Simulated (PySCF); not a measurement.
**From computed data to an observable: oscillator strength and radiative lifetime**

Al(Cl)2(OH)(NH3) (AlCl₂H₄NO), SMILES N.[OH][Al]([Cl])[Cl] (of its parts, which are bonded in the computed structure), neutral, multiplicity 1.

Geometry optimised at r2SCAN-D4/def2-SVP. The structure was generated by enumeration; whether it is a known compound was not checked. Other conformers were not sampled.

TDA-PBE/def2-SVPD (PySCF) puts the first singlet state with f over 0.02 at 5.97 eV (vertical), with the transition dipole (-0.396, -0.210, 0.000) in atomic units.

Find the oscillator strength, the wavelength and the radiative lifetime that this transition would have in vacuum if emission retraced absorption.


|μ|² = 0.2009 au, so |μ| = 1.14 D. ΔE = 5.97/27.211 = 0.2194 hartree. f = (2/3) ΔE |μ|² = 0.029 (the program prints 0.029).
λ = 1239.84/5.97 = 208 nm; ν = 48151 cm⁻¹.
Einstein's coefficient A = 0.6670 ν² f s⁻¹ (ν in cm⁻¹) = 4.5e7 s⁻¹, so τ = 1/A = 22 ns. This state is S3; the lower singlets have f = 0.000, 0.013. The figure is the radiative limit of this one transition; relaxation, internal conversion, crossing to triplets and a medium change what is measured.
